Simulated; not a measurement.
Ac55+, 34 electrons, occupied as [Ar] 3d10 4s2 4p4.

Calculated with a radial shooting solver on a logarithmic mesh with Libxc functionals: scalar-relativistic Kohn-Sham, PBE, spin-unpolarised, spherical densities, point nucleus.

Energy parts (eV):
part                       energy
total                  -635022.60
kinetic                 747734.99
electron-nucleus      -1486722.80
Hartree                 112717.54
exchange-correlation     -8752.34

Orbitals (lengths in bohr, moments of r in powers of bohr; r(90%) holds 90 % of the orbital's charge):
| orbital | occ. | eigenvalue (eV) | <r^2> | r(90%) |
|---|---|---|---|---|
| 1s | 2 | -110222.9 | 0.0002866 | 0.0264 |
| 2s | 2 | -22847.12 | 0.004291 | 0.0937 |
| 2p | 6 | -19673.08 | 0.003776 | 0.0907 |
| 3s | 2 | -7866.103 | 0.02673 | 0.224 |
| 3p | 6 | -6969.345 | 0.02804 | 0.232 |
| 3d | 10 | -6186.494 | 0.02297 | 0.216 |
| 4s | 2 | -3784.976 | 0.1040 | 0.430 |
| 4p | 4 | -3449.730 | 0.1132 | 0.451 |

The highest occupied level is 4p at -3449.7 eV. Summed over all electrons, <r^2> = 1.144 bohr^2, which gives a Langevin (diamagnetic) susceptibility term of -0.906 x 10^-6 cm^3/mol.

Timing: the run behind this took 0.11 s (wall time) on one thread (processor not recorded).
